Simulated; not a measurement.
The numbers below are computed, except where a source is named.
Hg+, 79 electrons, occupied as [Xe] 4f14 5d10 6s1. Level of theory: Dirac Kohn-Sham, PBE, spin-unpolarised, spherical densities, point nucleus (a radial shooting solver on a logarithmic mesh with Libxc functionals).

Normalised radial functions P(r) = r R(r) (large component), r in bohr:

```
   r/bohr * 5p3/2, o 5d5/2, + 6s1/2 (the largest magnitude, 1.13, reaches the edge; | marks zero, & curves that meet)
 0.002428                             &+
 0.003291                             &+
 0.004425                             o*+
 0.005997                             o*+
 0.008062                             o*+
  0.01093                             o+*
  0.01481                             o+  *
  0.01991                             &    *
  0.02698                            +|o    *
  0.03628                           + | o    *
  0.04916                          +  |  o  *
  0.06663                            +| *  o
  0.08958                         *   |+     o
   0.1214                    *        |   +  o
   0.1632                     *       |  &
   0.2212                          o+ | *
   0.2998                   o    +    |            *
   0.4031                    o     +  |           *
   0.5463                         *  o|    +
   0.7345        *                    |       +   o
   0.9954  *                          |  +                o
    1.338         *           +       |                    o
    1.814             +      *        |               o
    2.458            +             *  |        o
    3.305                  +          *   o
    4.479                        +    *o
    6.022                           + &
    8.161                             &
```

5p3/2: eigenvalue -70.710 eV, 3 radial nodes at r = 0.0741, 0.212, 0.517 bohr, <r> = 1.07 bohr, 90 % of the charge inside 1.55 bohr. 5d5/2: eigenvalue -18.115 eV, 2 radial nodes at r = 0.192, 0.553 bohr, <r> = 1.50 bohr, 90 % of the charge inside 2.32 bohr. 6s1/2: eigenvalue -14.719 eV, 5 radial nodes at r = 0.0194, 0.0781, 0.201, 0.456, 1.08 bohr, <r> = 2.51 bohr, 90 % of the charge inside 3.70 bohr.

The run behind this took 0.23 s (wall time) on one thread (processor not recorded).
